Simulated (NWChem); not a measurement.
```csv
,SMILES,formula,geometry optimised at
A,[F][Ca][F],CaF2,PBE0-D3(BJ)/def2-TZVP
B,N[SiH](O)F,SiNH4OF,PBE0/def2-SVP
C,N[SiH](O)Br,SiNH4OBr,PBE0/def2-SVP
D,[SiH](N)(O)Cl,SiNH4OCl,PBE0/def2-SVP
```

Q: Rank by static isotropic polarisability, lowest first, as NWChem gives it at PBE0/def2-SVPD. Flexible species stand in one conformer each, which need not be the lowest.

A: A (22.0 bohr³), B (37.8 bohr³), D (52.0 bohr³), C (60.4 bohr³)
